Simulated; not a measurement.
`N/C([SiH3])=C\O` → `C=NCO[SiH3]`  (isomerisation)

Program: an electronic-structure code. Geometries: PBE0-D4/def2-TZVP. ΔE: electronic, gas phase. CBS: MP2 limit from def2 TZ/QZ plus the TZ coupled-cluster correction, frozen cores. DFT in def2-TZVPP. One conformer a species, not always the lowest.

Question: Is it downhill or uphill in electronic energy at CCSD(T)/CBS, and by how much? (An estimate is asked.)

Answer: The calculation gave: Downhill: ΔE = -50.3 kJ/mol.

Question: What do these levels give: r2SCAN-D4, ωB97M-V, r2SCAN, PBE0, MP2/def2-TZVPP, CCSD/def2-TZVPP, CCSD(T)/def2-TZVPP, MP2/def2-QZVPP, SCS-MP2/def2-QZVPP, HF/CBS(def2), MP2/CBS(def2), CCSD/CBS(def2)? (Best estimate.)

Answer: the program gave: r2SCAN-D4 -41.7, ωB97M-V -46.9, r2SCAN -42.0, PBE0 -35.1, MP2/def2-TZVPP -50.4, CCSD/def2-TZVPP -59.3, CCSD(T)/def2-TZVPP -54.6, MP2/def2-QZVPP -48.4, SCS-MP2/def2-QZVPP -59.4, HF/CBS(def2) -84.0, MP2/CBS(def2) -46.0, CCSD/CBS(def2) -55.0 kJ/mol.

Largest T1 diagnostic among the species: 0.013.

From PBE to PBE0 (25 % exact exchange), in def2-TZVPP and without D4, ΔE moves by −4.7 kJ/mol. In def2-TZVPP, CCSD(T) changes the Hartree–Fock value by +27.8 kJ/mol (the triples alone add +4.7 kJ/mol) and MP2 changes it by +32.0 kJ/mol.

Wall times of runs on species here (12 atoms): PBE0-D4/def2-TZVPP single point (2 runs), 2.2 to 3.1 s each; wB97M-V/def2-TZVPP single point (2 runs), 9 to 12 s each; MP2/def2-QZVPP single point (2 runs), 22 to 28 s each; CCSD(T)/def2-TZVPP single point (2 runs), 2.4 to 3.2 min each. They ran on 4 threads of Arm Neoverse V1 or Arm Neoverse V2. The hosts were shared, and the program was a development build.
